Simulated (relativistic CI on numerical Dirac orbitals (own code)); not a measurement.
## Line list: Electric-dipole lines, Rn LXIII

Calculated at this level of theory: Dirac-Coulomb-Breit CI, separate exchange-only KLI orbitals for each configuration, model QED (radiative potential, 1s self-energy scaled to tabulated hydrogen-like ionisation energies), unscaled Slater integrals (own radial code, finite nucleus).

Configurations in the expansion (outside the closed core [Ne]): 3s2 3p6 3d6, 3s2 3p5 3d7, 3s2 3p4 3d8, 3s 3p6 3d7, 3p6 3d8, 3s 3p5 3d8, 3s2 3p6 3d5 4s, 3s2 3p6 3d5 4p, 3s2 3p4 3d7 4s, 3s2 3p6 3d5 4d, 3s2 3p4 3d7 4p, 3s2 3p5 3d6 4s, 3s2 3p6 3d5 4f, 3s2 3p4 3d7 4d, 3s 3p5 3d7 4s, 3s2 3p5 3d6 4p, 3s2 3p5 3d6 4d, 3s2 3p6 3d4 4s2, 3s 3p6 3d6 4s, 3p6 3d7 4s, 3s2 3p6 3d5 5s, 3p6 3d7 4p, 3p6 3d7 4d, 3s 3p6 3d5 4s2. Levels of other configurations are missing.

| λ vac (Å) | Lower | Upper | A (s⁻¹) | log gf | S velocity/length |
| --- | --- | --- | --- | --- | --- |
| 4.3944 | 3s2 3p6 3d6 3F_4 [1] | 3s2 3p6 3d5 4p 3F°_4 [392] | 1.49e+13 | -0.41 | 0.98 |
| 10.958 | 3s2 3p6 3d6 3H_5 [20] | 3s2 3p5 3d7 3F°_4 [159] | 8.84e+12 | 0.16 | 0.83 |
| 10.961 | 3s2 3p6 3d6 1I_6 [21] | 3s2 3p5 3d7 3G°_5 [161] | 1.35e+13 | 0.43 | 0.83 |
| 11.078 | 3s2 3p6 3d6 1G_4 [31] | 3s2 3p5 3d7 1G°_4 [187] | 1.32e+13 | 0.34 | 0.90 |
| 11.082 | 3s2 3p6 3d6 3D_3 [10] | 3s2 3p5 3d7 3D°_2 [128] | 8.82e+12 | -0.09 | 0.85 |
| 11.094 | 3s2 3p5 3d7 3I°_7 [54] | 3s2 3p4 3d8 3H_6 [215] | 1.70e+13 | 0.61 | 0.86 |
| 11.097 | 3s2 3p6 3d6 3H_6 [7] | 3s2 3p5 3d7 3G°_5 [122] | 1.30e+13 | 0.42 | 0.83 |
| 11.100 | 3s2 3p6 3d6 3G_5 [8] | 3s2 3p5 3d7 3G°_5 [122] | 5.36e+12 | 0.04 | 0.90 |
| 11.132 | 3s2 3p6 3d6 5D_3 [4] | 3s2 3p5 3d7 3F°_4 [121] | 4.70e+12 | -0.10 | 0.94 |
| 11.137 | 3s2 3p6 3d6 5D_4 [5] | 3s2 3p5 3d7 3F°_4 [121] | 5.83e+12 | -0.01 | 0.89 |
| 11.141 | 3s2 3p6 3d6 1G_4 [12] | 3s2 3p5 3d7 3F°_3 [132] | 1.21e+13 | 0.20 | 0.85 |
| 11.233 | 3s2 3p6 3d6 3G_5 [8] | 3s2 3p5 3d7 3F°_4 [121] | 5.13e+12 | -0.06 | 0.83 |
| 11.294 | 3s2 3p6 3d6 1I_6 [21] | 3s2 3p5 3d7 3I°_6 [156] | 6.69e+12 | 0.22 | 0.87 |
| 12.465 | 3s2 3p5 3d7 5G°_6 [34] | 3s 3p6 3d7 5F_5 [181] | 1.10e+13 | 0.45 | 0.90 |
| 20.385 | 3s2 3p6 3d6 3P_2 [2] | 3s2 3p5 3d7 3P°_1 [46] | 2.38e+12 | -0.35 | 0.86 |
| 20.455 | 3s2 3p6 3d6 5D_4 [5] | 3s2 3p5 3d7 3F°_3 [69] | 2.00e+12 | -0.06 | 0.75 |
| 20.548 | 3s2 3p6 3d6 5D_3 [4] | 3s2 3p5 3d7 5D°_2 [68] | 1.84e+12 | -0.23 | 0.81 |
| 20.587 | 3s2 3p6 3d6 3F_4 [1] | 3s2 3p5 3d7 3D°_3 [44] | 3.55e+12 | 0.20 | 0.75 |
| 20.594 | 3s2 3p6 3d6 5D_4 [5] | 3s2 3p5 3d7 3G°_3 [67] | 1.38e+12 | -0.21 | 0.76 |
| 20.618 | 3s2 3p6 3d6 3G_5 [8] | 3s2 3p5 3d7 3F°_4 [71] | 3.13e+12 | 0.25 | 0.72 |
| 20.665 | 3s2 3p6 3d6 3H_6 [7] | 3s2 3p5 3d7 3G°_5 [70] | 3.01e+12 | 0.33 | 0.72 |
| 21.049 | 3s2 3p6 3d6 1I_6 [21] | 3s2 3p5 3d7 1H°_5 [95] | 2.83e+12 | 0.32 | 0.70 |
| 21.125 | 3s2 3p6 3d6 3F_4 [1] | 3s2 3p5 3d7 3F°_4 [42] | 2.83e+12 | 0.23 | 0.86 |
| 21.126 | 3s2 3p6 3d6 3H_5 [20] | 3s2 3p5 3d7 3G°_4 [93] | 2.21e+12 | 0.12 | 0.74 |
| 21.462 | 3s2 3p6 3d6 3P_2 [2] | 3s2 3p5 3d7 3D°_3 [43] | 9.13e+11 | -0.36 | 0.89 |
| 21.565 | 3s2 3p6 3d6 5D_3 [4] | 3s2 3p5 3d7 5D°_3 [58] | 1.82e+12 | -0.05 | 0.81 |
| 21.672 | 3s2 3p6 3d6 3H_6 [7] | 3s2 3p5 3d7 3H°_6 [62] | 1.79e+12 | 0.21 | 0.79 |
| 21.731 | 3s2 3p6 3d6 5D_4 [5] | 3s2 3p5 3d7 3F°_4 [56] | 1.19e+12 | -0.12 | 0.83 |
| 21.781 | 3s2 3p6 3d6 3P_2 [2] | 3s2 3p5 3d7 3P°_2 [40] | 1.60e+12 | -0.24 | 0.77 |
| 22.779 | 3s2 3p6 3d6 3F_4 [1] | 3s2 3p5 3d7 3G°_5 [35] | 5.01e+11 | -0.37 | 0.90 |

Terms are leading LS components. Brackets give the number of a level in order of energy, since labels repeat. The list gives strong lines, with weight on those to low levels, among the lowest 400 of 9826 levels, so that lines to higher ones, which can be the strongest, are missing. Levels whose partners in the same complex of configurations lie outside the list can be far off, and so can their lines. Rates are taken at the computed energies, electric ones in the length gauge. A velocity-to-length ratio far from 1 marks an uncertain rate.

At this charge energies of transitions that change n are usually good to better than 1 %, and those within a shell (Δn = 0) to a few per cent.

LS names give the leading component of a level, which can be under half, so a name can repeat, a term be missing and a line seem to break the LS rules.

The calculation behind this took 19 s of wall time on one thread (processor not recorded).
